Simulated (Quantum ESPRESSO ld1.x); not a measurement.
Fr81+, configuration [He] 2s2 2p2.

Calculated with ld1.x of Quantum ESPRESSO 7.5: non-relativistic Kohn-Sham, LDA (Slater exchange, VWN5 correlation), spin-unpolarised, spherical densities, point nucleus; relativity is left out, which matters for an element this heavy.

Energy parts (eV):
total: -301016.65
kinetic: 300997.56
electron-nucleus: -609854.14
Hartree: 10137.62
exchange-correlation: -2297.68

Orbitals (lengths in bohr, moments of r in powers of bohr; r(max) is where P^2 peaks):
orbital	occ.	eigenvalue (eV)	r(max)
1s	2	-98850.497	0.012
2s	2	-23616.975	0.061
2p	2	-23351.810	0.047

The highest occupied level is 2p at -23352 eV. Summed over all electrons, <r^2> = 0.02095 bohr^2, which gives a Langevin (diamagnetic) susceptibility term of -0.0166 x 10^-6 cm^3/mol. Virial ratio -V/T = 2.00006. For comparison, the ionisation energy in NIST's Atomic Spectra Database is 27060 eV (theoretical). In exact Kohn-Sham theory the highest level is minus the ionisation energy, but local and semilocal functionals leave it too shallow, through self-interaction and a potential that decays too fast; potentials with the right tail come closer. The density falls to 0.001 e/bohr^3 at r = 0.27 bohr.

Beside tabulated values, note that spin-unpolarised runs miss the spin-polarisation part of the exchange energy of open shells.

Cost: the calculation behind this took 0.96 s of wall time on one thread (processor not recorded).
